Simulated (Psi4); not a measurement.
bismuth atom (Bi), quartet (core potentials on Bi).

Input for Psi4:
```
memory 2 GB

molecule {
0 4
Bi    0.00000000    0.00000000    0.00000000
}

set {
  basis def2-svp
  reference uks
}

energy('tpss')
print_variables()
```

What does this run give for <S^2>, and is the state notably spin-contaminated?


* **<S^2>**: 3.752, against 3.75 for a pure quartet, so there is almost no spin contamination

This value belongs to the state on which the SCF converged, which isn't shown to be the lowest.
